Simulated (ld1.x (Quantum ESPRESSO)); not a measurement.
# Cutoff test, samarium (Sm), TM

| Property | Result |
| --- | --- |
| Element | Sm |
| Generator | ld1.x (Quantum ESPRESSO) 7.5 |
| Type | norm-conserving Troullier–Martins (Kleinman–Bylander form) |
| Functional | PBEsol |
| Relativity | scalar-relativistic |
| Frozen core | [Kr] 4d10 4f5 |
| Valence charge | 11 |
| Reference configuration | 5s2 5p6 5d1 6s2 6p0 |
| Partial waves | 5p (bound): rc 1.70 bohr; 5d (bound): rc 2.65 bohr; 5s (bound): rc 1.55 bohr |
| Local potential | the s channel |
| Core correction | a·sin(br)/r model core, default radius (core density twice the valence density) |

Occupied shells without a wave of their own: 6s. They enter only through the test configuration that unscreens the potential, and ld1.x also counts them in the model core charge.

The pseudo-atom Hamiltonian at the reference potential is diagonalised in spherical Bessel functions j_l(qr) that vanish at 20 bohr, with q² up to the cutoff. All-electron valence levels (Ry): 5p -1.9112, 6p -0.0970, 5d -0.2029, 5s -3.4353, 6s -0.2954.

Task: How do the lowest levels (Ry) of each channel move with the cutoff, and are there ghosts?

Result:

| cutoff (Ry) | p #1 | p #2 | d #1 | s #1 | s #2 | s #3 | f #1 | f #2 | Σ f·Δε (mRy) |
| --- | --- | --- | --- | --- | --- | --- | --- | --- | --- |
| 8 | -1.8062 | -0.0887 | -0.1597 | -2.9308 | -0.2443 | 0.0109 | 0.0962 | 0.2059 | 1796.2 |
| 18 | -1.8558 | -0.0931 | -0.2027 | -3.3666 | -0.2907 | 0.0039 | 0.0962 | 0.2057 | 490.9 |
| 35 | -1.9087 | -0.0974 | -0.2029 | -3.4085 | -0.2985 | 0.0027 | 0.0962 | 0.2057 | 74.1 |
| 50 | -1.9095 | -0.0974 | -0.2029 | -3.4299 | -0.3003 | 0.0024 | 0.0962 | 0.2057 | 23.2 |
| 80 | -1.9112 | -0.0975 | -0.2029 | -3.4342 | -0.3010 | 0.0024 | 0.0962 | 0.2057 | 3.0 |
| 120 | -1.9112 | -0.0975 | -0.2029 | -3.4353 | -0.3011 | 0.0023 | 0.0962 | 0.2057 | 0.2 |
| 400 | -1.9112 | -0.0975 | -0.2029 | -3.4354 | -0.3011 | 0.0023 | 0.0962 | 0.2057 | 0.0 |

Result: no extra level below or beside the all-electron valence levels (p, d, s, f tested); 10 mRy is reached at 60 Ry and 1 mRy at 100 Ry.

ld1.x takes every shell without a wave as core, so the model core holds the 6s electrons as well and exchange and correlation see them twice. This cancels in the reference configuration, but the file is broken for other ones, and its errors say nothing about a proper core correction. 2 of 7 tests not solved or not reliable.

Timing: the calculation behind this took 3 s of wall time on one thread (processor not recorded).
